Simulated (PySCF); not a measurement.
A series of related molecules.

All values: PBE0/pcSseg-1 (PySCF) at GFN2-xTB geometries, gas phase, one conformer each.

**Question.** Rank by LUMO energy, highest first.
A. `C=C([SiH2]OC(C)=S)S[SiH3]`
B. `C=C([SiH2]OC(=S)C)C=O`
C. `C=C([SiH2]OC(C)=S)C(C)=S`
D. `C=C(C)[SiH2]OC(C)=S`
E. `C=C([SiH2]OC(C)=S)C(=O)O`

**Answer.** D (-1.40 eV), A (-1.56 eV), E (-1.83 eV), B (-2.19 eV), C (-2.57 eV).

All values together:

```tsv
SMILES	change	formula	μ (D)	HOMO (eV)	LUMO (eV)	lowest IAO charge (e)	highest IAO charge (e)	lowest Hirshfeld charge (e)	highest Hirshfeld charge (e)
C=C[SiH2]OC(C)=S	parent	C4H8OSSi	2.60	-6.63	-1.44	-0.534 (O)	+0.975 (Si)	-0.164 (O)	+0.385 (Si)
C=C(C)[SiH2]OC(C)=S	H on C replaced by CH3	C5H10OSSi	2.55	-6.63	-1.40	-0.532 (O)	+0.962 (Si)	-0.158 (S)	+0.378 (Si)
C=C(C=O)[SiH2]OC(C)=S	H on C replaced by CHO	C5H8O2SSi	3.22	-6.72	-2.19	-0.534 (O)	+0.968 (Si)	-0.208 (O)	+0.378 (Si)
C#CC(=C)[SiH2]OC(C)=S	H on C replaced by ethynyl	C6H8OSSi	2.18	-6.69	-1.56	-0.529 (O)	+0.987 (Si)	-0.161 (S)	+0.391 (Si)
C=C([SiH2]OC(C)=S)C(=O)O	H on C replaced by COOH	C5H8O3SSi	3.88	-6.62	-1.83	-0.535 (O)	+0.977 (Si)	-0.257 (O)	+0.368 (Si)
C=C(C[SiH3])[SiH2]OC(C)=S	H on C replaced by CH2SiH3	C5H12OSSi2	2.12	-6.67	-1.43	-0.541 (C)	+0.962 (Si)	-0.157 (C)	+0.375 (Si)
C=C([SiH2]OC(C)=S)C(C)=O	H on C replaced by COCH3	C6H10O2SSi	1.69	-6.46	-1.79	-0.524 (O)	+0.981 (Si)	-0.226 (O)	+0.389 (Si)
C=C([SiH2]OC(C)=S)S[SiH3]	H on C replaced by SSiH3	C4H10OS2Si2	1.77	-6.58	-1.56	-0.534 (O)	+0.980 (Si)	-0.164 (O)	+0.378 (Si)
C=C(CC)[SiH2]OC(C)=S	H on C replaced by C2H5	C6H12OSSi	2.63	-6.61	-1.38	-0.531 (O)	+0.961 (Si)	-0.157 (S)	+0.375 (Si)
C=C([SiH2]OC(C)=S)C(C)=S	H on C replaced by C(S)CH3	C6H10OS2Si	1.42	-6.51	-2.57	-0.525 (O)	+0.963 (Si)	-0.163 (O)	+0.373 (Si)
C=C([SiH2]OC(C)=S)[S@@](C)=O	H on C replaced by SOCH3	C5H10O2S2Si	1.72	-6.83	-1.79	-0.894 (O)	+1.115 (S)	-0.348 (O)	+0.375 (Si)
C=C([SiH2]OC(C)=S)C1CC1	H on C replaced by cPr	C7H12OSSi	2.62	-6.61	-1.38	-0.533 (O)	+0.965 (Si)	-0.157 (S)	+0.375 (Si)
```

Conformers: `[CH2:1]=[CH:2][SiH2:3][O:4][C:5]([CH3:6])=[S:7]` with C1–C2–Si3–O4 179°, C2–Si3–O4–C5 180°, Si3–O4–C5–C6 180°; `[CH2:1]=[C:2]([CH3:3])[SiH2:4][O:5][C:6]([CH3:7])=[S:8]` with C1–C2–Si4–O5 2°, C2–Si4–O5–C6 178°, Si4–O5–C6–C7 180°; `[CH2:1]=[C:2]([CH:3]=[O:4])[SiH2:5][O:6][C:7]([CH3:8])=[S:9]` with C1–C2–C3–O4 180°, C1–C2–Si5–O6 14°, C2–Si5–O6–C7 -75°, Si5–O6–C7–C8 -178°; `[CH:1]#[C:2][C:3](=[CH2:4])[SiH2:5][O:6][C:7]([CH3:8])=[S:9]` with C2–C3–Si5–O6 -20°, C3–Si5–O6–C7 176°, Si5–O6–C7–C8 179°; `[CH2:1]=[C:2]([SiH2:3][O:4][C:5]([CH3:6])=[S:7])[C:8](=[O:9])[OH:10]` with C1–C2–Si3–O4 -118°, C2–Si3–O4–C5 -178°, Si3–O4–C5–C6 176°, C1–C2–C8–O9 -170°, C2–C8–O10–H 180°; `[CH2:1]=[C:2]([CH2:3][SiH3:4])[SiH2:5][O:6][C:7]([CH3:8])=[S:9]` with C1–C2–C3–Si4 -9°, C1–C2–Si5–O6 0°, C2–Si5–O6–C7 180°, Si5–O6–C7–C8 180°; `[CH2:1]=[C:2]([SiH2:3][O:4][C:5]([CH3:6])=[S:7])[C:8]([CH3:9])=[O:10]` with C1–C2–Si3–O4 -141°, C2–Si3–O4–C5 32°, Si3–O4–C5–C6 -170°, C1–C2–C8–C9 26°; `[CH2:1]=[C:2]([SiH2:3][O:4][C:5]([CH3:6])=[S:7])[S:8][SiH3:9]` with C1–C2–Si3–O4 -11°, C2–Si3–O4–C5 75°, Si3–O4–C5–C6 180°, C1–C2–S8–Si9 -19°; `[CH2:1]=[C:2]([CH2:3][CH3:4])[SiH2:5][O:6][C:7]([CH3:8])=[S:9]` with C1–C2–C3–C4 0°, C1–C2–Si5–O6 1°, C2–Si5–O6–C7 180°, Si5–O6–C7–C8 180°; `[CH2:1]=[C:2]([SiH2:3][O:4][C:5]([CH3:6])=[S:7])[C:8]([CH3:9])=[S:10]` with C1–C2–Si3–O4 141°, C2–Si3–O4–C5 -40°, Si3–O4–C5–C6 176°, C1–C2–C8–C9 -32°; `[CH2:1]=[C:2]([SiH2:3][O:4][C:5]([CH3:6])=[S:7])[S@@:8]([CH3:9])=[O:10]` with C1–C2–Si3–O4 -171°, C2–Si3–O4–C5 -179°, Si3–O4–C5–C6 -179°, C1–C2–S8–C9 -107°; `[CH2:1]=[C:2]([SiH2:3][O:4][C:5]([CH3:6])=[S:7])[CH:8]1[CH2:9][CH2:10]1` with C1–C2–Si3–O4 -3°, C2–Si3–O4–C5 -179°, Si3–O4–C5–C6 179°, C1–C2–C8–C9 -28°.

**Question.** Give the shifts from the parent, `C=C[SiH2]OC(C)=S`.

**Answer.** 
```
                      SMILES  change in μ (D)  change in HOMO (eV)  change in LUMO (eV)
         C=C(C)[SiH2]OC(C)=S            -0.05                 0.00                +0.04
       C=C(C=O)[SiH2]OC(C)=S            +0.62                -0.09                -0.75
       C#CC(=C)[SiH2]OC(C)=S            -0.42                -0.06                -0.12
    C=C([SiH2]OC(C)=S)C(=O)O            +1.28                +0.01                -0.39
   C=C(C[SiH3])[SiH2]OC(C)=S            -0.48                -0.04                +0.01
    C=C([SiH2]OC(C)=S)C(C)=O            -0.91                +0.17                -0.35
   C=C([SiH2]OC(C)=S)S[SiH3]            -0.83                +0.05                -0.12
        C=C(CC)[SiH2]OC(C)=S            +0.03                +0.02                +0.06
    C=C([SiH2]OC(C)=S)C(C)=S            -1.18                +0.12                -1.13
C=C([SiH2]OC(C)=S)[S@@](C)=O            -0.88                -0.20                -0.35
     C=C([SiH2]OC(C)=S)C1CC1            +0.02                +0.02                +0.06
```

Timing: 12 timed runs behind this (PBE0/pcSseg-1 NMR shielding; inputs of 15 to 22 atoms) took 41 s to 3.1 min of wall time each (median 1.7 min), on one thread of various Arm Neoverse and Intel Xeon processors. The hosts were shared with other jobs, which can slow a run.
